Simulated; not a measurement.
Problem. Method: scalar-relativistic Kohn-Sham, LB94 model potential, spin-unpolarised, spherical densities, finite nucleus; Fermi nuclear charge, rms radius of each element as measured or else 0.836 A^(1/3) + 0.57 fm; computed with a radial shooting solver on a logarithmic mesh with Libxc functionals. Response by self-consistent Sternheimer equations with the Hartree and adiabatic LDA kernel, the relativistic mass of each level held fixed and spin-orbit coupling left out. For heavy and open-shell atoms this level of theory can miss by tens of per cent. Rank Kr2+, La+, Kr+, Es+, Ti3+, P+, Ir, Bi (NIST ground configurations) by static dipole polarisability, largest first.

Solution. Bi 46.12, Ir 37.41, La+ 35.10, Es+ 35.09, P+ 14.25, Kr+ 10.65, Kr2+ 7.327, Ti3+ 2.263 bohr^3.

Cost: 8 timed runs behind this took 0.27 to 4.3 s of wall time each (median 0.61 s), on one thread (processor not recorded).
